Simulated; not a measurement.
Reactions of ClFH2INZr (`[NH2][Zr]([F])([Cl])[I]`).

Isolated molecules relaxed with PBE0-D4/def2-TZVP; ΔE leaves out vibrations. CCSD(T)/CBS is the MP2 limit (def2-TZVPP, def2-QZVPP) plus CCSD(T) − MP2 in def2-TZVPP, frozen cores. This one scheme is used for every species. Elements past krypton have def2 core potentials. For Ge, I, Zr outer-core shells are correlated without core-valence functions, which leaves a few kJ/mol of doubt a bond. Scalar relativity is left out up to krypton. One conformer a species, not always the lowest.

Question: Order these by ΔE at CCSD(T)/CBS, lowest first. (Best estimate.)
A. `[NH2][Zr]([F])([Cl])[I]` + HCl → `[NH2][Zr]([F])([Cl])[Cl]` + HI
B. `[NH2][Zr]([F])([Cl])[I]` + CH₃OH → `C[O][Zr]([NH2])([F])[I]` + HCl
C. `[NH2][Zr]([F])([Cl])[I]` + `[CH3][GeH2][Cl]` → `[NH2][Zr]([F])([Cl])[Cl]` + `[CH3][GeH2][I]`
D. `[NH2][Zr]([F])([Cl])[I]` + dimethylamine → `C[N](C)[Zr]([NH2])([F])[Cl]` + HI
E. `[NH2][Zr]([F])([Cl])[I]` + NH₃ → `[NH2][Zr]([NH2])([F])[I]` + HCl

Answer: C (-19.5 kJ/mol), A (-5.1 kJ/mol), B (+13.0 kJ/mol), D (+78.9 kJ/mol), E (+98.3 kJ/mol).

Largest T1 diagnostic: 0.016, for `[NH2][Zr]([F])([Cl])[Cl]`.

Wall-clock times of runs on species here: PBE0-D4/def2-TZVP vibrational analysis (10 runs), 1.5 s to 2.6 min each. They ran on 2 to 4 threads of various AMD EPYC, Arm Neoverse and Intel Xeon processors (where recorded), plus one NVIDIA H100 GPU for one of the runs. Some shared hosts and GPUs; development build.
